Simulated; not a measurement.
Values are calculated unless marked as measured or tabulated.
Mo II, 41 electrons, occupied as [Kr] 4d5.

Code: a radial shooting solver on a logarithmic mesh with Libxc functionals. Model: Dirac Kohn-Sham, PBE, spin-unpolarised, spherical densities, finite nucleus; open shells are shared between the two j in proportion to 2j + 1; Fermi nuclear charge, rms radius 4.4091 fm.

Energy parts (hartree):
| part | energy |
|---|---|
| total | -4048.89177 |
| kinetic | 4198.25105 |
| electron-nucleus | -9772.52471 |
| Hartree | 1648.93559 |
| exchange-correlation | -123.55369 |

Orbitals (lengths in bohr, moments of r in powers of bohr):
| orbital | occ. | eigenvalue (hartree) | <1/r> | small-component weight |
|---|---|---|---|---|
| 1s1/2 | 2 | -728.3446 | 43.55 | 2.35e-02 |
| 2s1/2 | 2 | -103.0565 | 9.913 | 4.81e-03 |
| 2p1/2 | 2 | -94.82613 | 9.889 | 4.82e-03 |
| 2p3/2 | 4 | -90.91001 | 9.416 | 4.66e-03 |
| 3s1/2 | 2 | -17.74691 | 3.391 | 1.28e-03 |
| 3p1/2 | 2 | -14.61475 | 3.289 | 1.23e-03 |
| 3p3/2 | 4 | -13.97003 | 3.176 | 1.19e-03 |
| 3d3/2 | 4 | -8.43369 | 2.986 | 1.07e-03 |
| 3d5/2 | 6 | -8.31164 | 2.957 | 1.06e-03 |
| 4s1/2 | 2 | -2.61212 | 1.233 | 2.87e-04 |
| 4p1/2 | 2 | -1.72590 | 1.109 | 2.40e-04 |
| 4p3/2 | 4 | -1.63498 | 1.076 | 2.30e-04 |
| 4d3/2 | 2 | -0.38748 | 0.7208 | 1.12e-04 |
| 4d5/2 | 3 | -0.37957 | 0.7120 | 1.09e-04 |
| 5s1/2 | 0 | -0.36114 | 0.3913 | 3.66e-05 |
| 5p1/2 | 0 | -0.22147 | 0.3061 | 2.26e-05 |
| 5p3/2 | 0 | -0.21506 | 0.2987 | 2.17e-05 |

The highest occupied level is 4d5/2 at -10.329 eV. Summed over all electrons, <r^2> = 39.34 bohr^2, which gives a Langevin (diamagnetic) susceptibility term of -31.2 x 10^-6 cm^3/mol. For comparison, the ionisation energy in NIST's Atomic Spectra Database is 16.2 eV (semi-empirical). In exact Kohn-Sham theory the highest level is minus the ionisation energy, but local and semilocal functionals leave it too shallow, through self-interaction and a potential that decays too fast; potentials with the right tail come closer. The electron density at the nucleus is 9.086e+04 e/bohr^3.

Beside tabulated values, note that spin-unpolarised runs miss the spin-polarisation part of the exchange energy of open shells.

Cost: the calculation behind this took 0.12 s of wall time on one thread (processor not recorded).
